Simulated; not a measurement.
`OC(O)(O)O[SiH3]` → C• + 6 H• + 4 O• + Si•  (atomization)

Isolated molecules relaxed with PBE0-D4/def2-TZVP; ΔE leaves out vibrations. CBS: MP2 limit from def2 TZ/QZ plus the TZ coupled-cluster correction, frozen cores. This one scheme is used for every species, atoms too. Functionals use def2-TZVPP. B3LYP here is the variant with VWN-RPA as its local correlation; programs differ in this. No spin–orbit coupling; open shells (•) take unrestricted orbitals. Spin–orbit coupling would lower the free atoms: a little for C, O, Si. Each species was taken in one conformer, which may not be the lowest.

CCSD(T)/CBS gives +1079.1 kcal/mol.

(1) Another level gave +1061.9 kcal/mol. Which?
A. r2SCAN/def2-TZVPP
B. PBE0/def2-TZVPP
C. ωB97M-V/def2-TZVPP
D. B3LYP-D4/def2-TZVPP

Largest T1 diagnostic among the species: 0.012.

## Answers

(1) B. PBE0 1061.9, r2SCAN 1075.5, ωB97M-V 1079.8, B3LYP-D4 1067.9 kcal/mol.

In def2-TZVPP, CCSD(T) changes the Hartree–Fock value by +316.2 kcal/mol (the triples alone add +19.1 kcal/mol) and MP2 changes it by +345.1 kcal/mol; breaking electron pairs costs correlation energy, which Hartree–Fock lacks. The D4 term adds +9.2 kcal/mol with B3LYP and +4.8 kcal/mol with PBE0; it sums over pairs of atoms, weighted by their polarisabilities, and B3LYP, whose exchange is more repulsive, gets the larger term. From PBE to PBE0 (25 % exact exchange), in def2-TZVPP and without D4, ΔE moves by −29.5 kcal/mol: exact exchange takes away binding that semilocal exchange gives to molecules.

For atomizations the MP2-based limit and the directly extrapolated one differ by several kJ/mol either way, and by 10 to 25 for some Ge, Se and Sn compounds, so smaller differences from it don't rank the levels.

Wall times of runs on species here (12 atoms): PBE0-D4/def2-TZVPP single point, 3 s; B3LYP-D4/def2-TZVPP single point, 4.7 s; wB97M-V/def2-TZVPP single point, 11 s; PBE0-D4/def2-TZVP relaxation, 29 s; CCSD(T)/def2-TZVPP single point, 5.5 min. They ran on 4 threads of Arm Neoverse V2. The hosts were shared with other jobs. The program was a development build.
